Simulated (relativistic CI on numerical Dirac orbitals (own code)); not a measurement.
# Fl LXVIII: q coefficients and field-shift factors

Method of calculation: Dirac-Coulomb-Breit CI, KLI orbitals optimised for each configuration, derivatives by finite differences, unscaled Slater integrals, QED left out (own radial code, finite nucleus).

CI space (outside the closed core [Ar] 3d10): 4s2 4p6 4d10 4f, 4s2 4p6 4d9 4f2, 4s2 4p5 4d10 4f2, 4s2 4p6 4d10 5s, 4s2 4p6 4d10 5p, 4s 4p6 4d10 4f2, 4s2 4p6 4d9 4f 5s, 4s2 4p6 4d10 5d. Levels of other configurations are missing.

With x = (α/α₀)² − 1 an excitation energy changes as ω = ω₀ + qx; K = 2q/ω₀ is the relative enhancement. Terms are leading LS components, so labels can repeat. The field-shift factor is F = δν/δ⟨r²⟩ for the transition from the lowest level.

Lowest level 4s2 4p6 4d10 4f 2F°_5/2.

| Level | ω₀ (cm⁻¹) | q (cm⁻¹) | F (GHz/fm²) |
| --- | --- | --- | --- |
| 4s2 4p6 4d10 4f 2F°_7/2 | 413097 | 382100 | 166 |
| 4s2 4p6 4d9 4f2 4G_5/2 | 3184797 | 29330 | 669 |
| 4s2 4p6 4d9 4f2 4F_3/2 | 3191752 | 40290 | 670 |
| 4s2 4p6 4d9 4f2 4G_7/2 | 3224637 | 31620 | 673 |
| 4s2 4p6 4d9 4f2 2K_13/2 | 3237953 | 15500 | 671 |
| 4s2 4p6 4d9 4f2 4H_9/2 | 3262657 | 22810 | 672 |
| 4s2 4p6 4d9 4f2 4I_11/2 | 3280781 | 19230 | 674 |
| 4s2 4p6 4d9 4f2 2D_5/2 | 3282292 | 33710 | 679 |
| 4s2 4p6 4d9 4f2 4G_7/2 | 3322686 | 26890 | 680 |
| 4s2 4p6 4d9 4f2 4D_3/2 | 3324562 | 38630 | 682 |
| 4s2 4p6 4d9 4f2 4P_1/2 | 3353043 | 39720 | 677 |
| 4s2 4p6 4d9 4f2 2H_9/2 | 3357309 | 25180 | 682 |
| 4s2 4p6 4d9 4f2 2D_5/2 | 3487677 | 44960 | 695 |

At this charge energies of transitions that change n are usually good to better than 1 %, and those within a shell (Δn = 0) to a few per cent.

Which transition from the lowest level has the largest |K|?

4s2 4p6 4d10 4f 2F°_7/2 at 413097 cm⁻¹, K = 1.85.
